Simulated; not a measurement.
The nuclear charge of the astatine ion At2+ is varied continuously with 83 electrons held in [Hg] 6p3. Calculated with a radial shooting solver on a logarithmic mesh with Libxc functionals: Dirac Kohn-Sham, PBE, spin-unpolarised, spherical densities, point nucleus; open shells are shared between the two j in proportion to 2j + 1. By the Hellmann-Feynman theorem dE/dZ = E(electron-nucleus)/Z, the electronic potential at the nucleus.

Z,E (hartree),E(electron-nucleus)/Z (hartree),HOMO,e(HOMO) (eV),<r> HOMO (bohr)
84,-22247.4046,-672.522,6p3/2,-12.214,2.718
84.5,-22585.3182,-679.139,6p3/2,-16.945,2.559
85,-22926.5493,-685.792,6p3/2,-22.050,2.429
85.5,-23271.1171,-692.485,6p3/2,-27.498,2.319
86,-23619.0416,-699.220,6p3/2,-33.269,2.224

The central difference of E at Z = 85 is -685.799 hartree, to compare with the third column; the second derivative is -13.3 hartree.

Time and hardware: 5 timed runs behind this took 0.2 to 0.21 s of wall time each (median 0.21 s), on one thread (processor not recorded).
